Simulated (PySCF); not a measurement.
Molfile (atoms numbered from 1):
```
C3H7FGeO2
     RDKit          3D

 14 14  0  0  0  0  0  0  0  0999 V2000
   -2.3257    0.7860    1.2391 F   0  0  0  0  0  0  0  0  0  0  0  0
   -1.8503   -0.1196    0.3246 C   0  0  0  0  0  0  0  0  0  0  0  0
   -0.3518   -0.2563    0.4788 C   0  0  2  0  0  0  0  0  0  0  0  0
    0.3929    1.0763    0.3020 C   0  0  0  0  0  0  0  0  0  0  0  0
    1.7349    0.8044   -0.0410 O   0  0  0  0  0  0  0  0  0  0  0  0
    1.7779   -0.7239   -0.9652 Ge  0  0  0  0  0  4  0  0  0  0  0  0
    0.0995   -1.1606   -0.5099 O   0  0  0  0  0  0  0  0  0  0  0  0
   -2.3420   -1.0927    0.4835 H   0  0  0  0  0  0  0  0  0  0  0  0
   -2.0841    0.2322   -0.6952 H   0  0  0  0  0  0  0  0  0  0  0  0
   -0.1299   -0.6577    1.4883 H   0  0  0  0  0  0  0  0  0  0  0  0
   -0.1006    1.6725   -0.4926 H   0  0  0  0  0  0  0  0  0  0  0  0
    0.3683    1.6661    1.2303 H   0  0  0  0  0  0  0  0  0  0  0  0
    2.8475   -1.6565   -0.3825 H   0  0  0  0  0  0  0  0  0  0  0  0
    1.8584   -0.5440   -2.4881 H   0  0  0  0  0  0  0  0  0  0  0  0
  1  2  1  0
  2  3  1  0
  3  4  1  0
  4  5  1  0
  5  6  1  0
  6  7  1  0
  7  3  1  0
  2  8  1  0
  2  9  1  0
  3 10  1  1
  4 11  1  0
  4 12  1  0
  6 13  1  0
  6 14  1  0
M  END
```

Geometry: PBE0-D3(BJ)/def2-SVP; GIAO shifts from PySCF 2.14.0 with density-fitted response routines, gas phase, non-relativistic, averaged over equivalent atoms.

At B97-2/pcSseg-1 (178 basis functions, 23 s wall time on 1 thread of an Arm Neoverse V1, shared host):
```json
{"atoms": "F1", "δ (ppm)": "-253.5"}
{"atoms": "C2", "δ (ppm)": "86.3"}
{"atoms": "C3", "δ (ppm)": "74.3"}
{"atoms": "C4", "δ (ppm)": "73.5"}
{"atoms": "O7", "δ (ppm)": "43.7"}
{"atoms": "O5", "δ (ppm)": "37.7"}
{"atoms": "Ge6", "δ (ppm)": "51.0"}
{"atoms": "H13", "δ (ppm)": "5.67"}
{"atoms": "H14", "δ (ppm)": "5.62"}
{"atoms": "H8", "δ (ppm)": "4.83"}
{"atoms": "H12", "δ (ppm)": "4.33"}
{"atoms": "H9", "δ (ppm)": "4.06"}
{"atoms": "H10", "δ (ppm)": "3.93"}
{"atoms": "H11", "δ (ppm)": "3.44"}
```

δ = σ(ref) − σ, references computed at the same level: CFCl3 for 19F (178.12 ppm); 13C (183.69 ppm) and 1H (31.38 ppm) against TMS; 17O (331.62 ppm) against H2O; 73Ge (1321.30 ppm) vs GeMe4.

Problem. Estimate the result of repeating the calculation with PBE0/pcSseg-1.

Solution. 
```
atoms  δ at PBE0/pcSseg-1  change
   F1              -257.3    -3.8
   C2                87.2    +0.9
   C3                75.0    +0.7
   C4                74.3    +0.8
   O7                44.2    +0.5
   O5                37.3    -0.4
  Ge6                61.8   +10.8
  H13                5.72   +0.05
  H14                5.66   +0.04
   H8                4.86   +0.03
  H12                4.35   +0.02
   H9                4.07   +0.01
  H10                3.95   +0.02
  H11                3.44   +0.00
```

References, each an isolated molecule treated in the same way: 19F (177.25 ppm) vs CFCl3; 13C (184.41 ppm) and 1H (31.27 ppm) vs TMS; 17O (334.56 ppm) vs H2O; 73Ge (1330.28 ppm) vs GeMe4.

The largest change is at Ge6 (germanium bonded to 2 O, 2 H, in a 5-membered ring). Cost: 178 basis functions, 31 s wall time on 1 thread of an Arm Neoverse V1, shared host. The order of the carbon signals is the same at both levels.

Relativistic effects, spin–orbit coupling among them, are left out; they matter for Ge and for the light atoms bonded to it. Unscaled 19F shifts against computed CFCl3 carry errors that often reach 10 to 50 ppm. Experimental scales use liquid or dissolved standards, which lie at an offset from isolated H2O (liquid H2O: subtract about 36 ppm).
